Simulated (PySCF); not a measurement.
## Property card for `O([SiH3])/C=C\S(=O)(C)=O`

Compound: C3H8O3SSi.
Numbering: `[CH3:1][S:2](=[O:3])(=[O:4])/[CH:5]=[CH:6]\[O:7][SiH3:8]` (hydrogens: H9, H10, H11 on C1; H12 on C5; H13 on C6; H14, H15, H16 on Si8)

Some functional groups and rings: C=C double bond, sulfone and Si–H bond.

From GFN2-xTB geometry:

| Property | Result |
| --- | --- |
| Point group of the GFN2-xTB geometry | C1 |
| Rotational constants A, B, C of the GFN2-xTB geometry | 2.854, 0.968, 0.901 GHz |

B3LYP/def2-SVPD ground state and vertical TDDFT (core frozen in the response) (PySCF):

| Item | Value |
| --- | --- |
| Dipole moment | 4.61 D |
| HOMO energy | -7.86 eV |
| LUMO energy | -1.26 eV |
| HOMO–LUMO gap | 6.60 eV |
| Lowest singlet excitation | 5.80 eV (214 nm, f = 0.006) |
| Strongest line among the 8 lowest singlet transitions | S6 at 6.85 eV (181 nm, f = 0.100) |
| Lowest triplet excitation (Tamm–Dancoff) | 4.22 eV |
| Static isotropic polarisability | 91.9 au |
| Electronic spatial extent ⟨r²⟩ about the centre of nuclear charge | 1387 bohr² |

Monoisotopic mass from the formula: 151.9963 u.

The polarisability is 13.62 Å³ as a volume (1 au = 0.148185 Å³), or 1.15 au for each of the 80 electrons. The largest Löwdin shares of the LUMO are 0.33 on C6, 0.26 on C5, 0.11 on O7 and 0.08 on S2. The dipole equals about 15.4 × 10⁻³⁰ C·m (1 D = 3.33564 × 10⁻³⁰ C·m). A dipole of 4.61 D is allowed in C1, and pure rotational transitions are dipole-allowed. The principal polarisabilities are 79.2, 87.5 and 109.0 au; their mean is the isotropic value. The largest Löwdin shares of the HOMO are 0.30 on C5, 0.19 on C6, 0.17 on O3 and 0.15 on O7.

The structure is a single GFN2-xTB conformer in the gas phase; no vibrational or solvent corrections.

The values belong to the conformer `[CH3:1][S:2](=[O:3])(=[O:4])/[CH:5]=[CH:6]\[O:7][SiH3:8]`: C1–S2–C5–C6 66°, C5–C6–O7–Si8 103°.

Timing: the TDDFT B3LYP/def2-SVPD run behind this (16 atoms in its input) took 1.8 min on one thread of Arm Neoverse N1, with a peak memory of 0.97 GiB. The host was shared, so the time is rough.
